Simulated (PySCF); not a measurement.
C2H5S, charge -1, singlet, geometry from GFN2-xTB (a state made from the parent by changing its charge). Base run: DF-CAMB3LYP/6-31G run with PySCF.

Here is a job for PySCF.
```python
from pyscf import gto, scf, dft

mol = gto.Mole()
mol.atom = '''
    C     1.59175852   -0.33092194   -0.07812365
    C     0.13021067   -0.75030706   -0.18933313
    S    -1.00340501    0.61508425    0.15206595
    H     1.79244273    0.04138321    0.92609606
    H     2.26834040   -1.16806554   -0.28750570
    H     1.79843788    0.47374863   -0.78319911
    H    -0.07129843   -1.56835066    0.51930886
    H    -0.06525758   -1.13268971   -1.20301473
'''
mol.basis = '6-31g'
mol.charge = -1
mol.verbose = 4
mol.build()

mf = dft.RKS(mol)
mf.xc = 'camb3lyp'
mf = mf.density_fit(auxbasis='def2-universal-jkfit')
mf.kernel()
```

Variants of this job, named by their change:

| change | basis functions | E (Eh) | HOMO (eV) | HOMO-LUMO gap (eV) | core-seconds (rough) |
|---|---|---|---|---|---|
| base | 41 | -477.32724 | -0.24 | 8.89 | 4 |
| basis = LANL2DZ | 36 | -89.24936 | -0.01 | 9.25 | 4 |
| basis = 6-31G* | (withheld) | (withheld) | (withheld) | (withheld) | 5 |
| basis = 6-31+G* | 68 | -477.38063 | -1.06 | 5.59 | 5 |
| basis = def2-SVP | 71 | -477.18541 | 0.18 | 7.25 | 5 |
| basis = pcseg-1 | 71 | -477.36494 | -0.64 | 7.45 | 6 |
| basis = 6-31G** | 71 | -477.36695 | -0.24 | 8.93 | 6 |
| basis = cc-pV(D+d)Z | 76 | -477.38061 | -0.06 | 7.61 | 6 |
| basis = def2-SVPD | 107 | -477.22684 | -1.11 | 6.34 | 7 |
| basis = pc-2 | 164 | -477.45316 | -0.88 | 6.40 | 10 |
| basis = pcseg-2 | 164 | (withheld) | (withheld) | (withheld) | 10 |
| basis = def2-TZVPD | 165 | -477.44384 | -1.13 | 5.67 | 10 |
| basis = aug-cc-pVTZ | (withheld) | (withheld) | (withheld) | (withheld) | 20 |

Problem. Fill in the missing entries.

Solution. 
- basis = 6-31G*, basis functions: 56
- basis = 6-31G*, E (Eh): -477.36004
- basis = 6-31G*, HOMO (eV): -0.23
- basis = 6-31G*, HOMO-LUMO gap (eV): 8.92
- basis = pcseg-2, E (Eh): -477.44882
- basis = pcseg-2, HOMO (eV): -0.81
- basis = pcseg-2, HOMO-LUMO gap (eV): 6.07
- basis = aug-cc-pVTZ, basis functions: 257
- basis = aug-cc-pVTZ, E (Eh): -477.44930
- basis = aug-cc-pVTZ, HOMO (eV): -1.15
- basis = aug-cc-pVTZ, HOMO-LUMO gap (eV): 4.15

Totals compare only among sets that treat the same electrons; sets with core potentials leave the core out.
